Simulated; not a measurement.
Al II, 12 electrons, occupied as [Ne] 3s2. Method: scalar-relativistic Kohn-Sham, r2SCAN, spin-polarised, spherical densities, finite nucleus; meta-GGA in the generalised Kohn-Sham scheme; Fermi nuclear charge, rms radius 3.061 fm; computed with a radial shooting solver on a logarithmic mesh with Libxc functionals.

Unscreened Slater integrals over Kohn-Sham orbitals (eV). They are taken over the spin-up orbitals.

| integral | value |
|---|---|
| F0(3s,3s) | 10.255 |
| F0(3s,2p) | 13.574 |
| G1(3s,2p) | 0.84299 |
| F0(3s,2s) | 13.526 |
| G0(3s,2s) | 0.66352 |
| F0(2p,2p) | 41.728 |
| F2(2p,2p) | 19.032 |
| F0(2p,2s) | 40.438 |
| G1(2p,2s) | 24.250 |
| F0(2s,2s) | 39.658 |

Cost: the calculation behind this took 0.13 s of wall time on one thread (processor not recorded).
